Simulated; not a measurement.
The numbers below are computed, except where a source is named.
Species: At73+. Configuration: [Ne] 3s2 (the NIST ground configuration).

Level of theory: Dirac Kohn-Sham, PBE, spin-unpolarised, spherical densities, finite nucleus; Fermi nuclear charge, rms radius 5.5391 fm (a radial shooting solver on a logarithmic mesh with Libxc functionals).

Energy parts (hartree):
total: -15861.8592
kinetic: 19592.0150
electron-nucleus: -36420.4916
Hartree: 1143.6547
exchange-correlation: -177.0372

Orbitals (lengths in bohr, moments of r in powers of bohr; r(max) is where P^2 peaks; r(90%) holds 90 % of the orbital's charge):
orbital,occ.,eigenvalue (hartree),<r^4>,r(90%),r(max),<r>
1s1/2,2,-3770.832,2.945e-07,0.0281,0.009298,0.01528
2s1/2,2,-877.9816,0.00003899,0.0985,0.05419,0.06275
2p1/2,2,-857.6086,0.00002254,0.0857,0.03931,0.05120
2p3/2,4,-759.1564,0.00003724,0.0974,0.04721,0.06015
3s1/2,2,-360.0704,0.001042,0.223,0.1456,0.1522

The highest occupied level is 3s1/2 at -9798.0 eV. For comparison, the ionisation energy in NIST's Atomic Spectra Database is 9830 eV (theoretical). In exact Kohn-Sham theory the highest level is minus the ionisation energy, but local and semilocal functionals leave it too shallow, through self-interaction and a potential that decays too fast; potentials with the right tail come closer.

The calculation behind this took 0.04 s on one thread (processor not recorded).
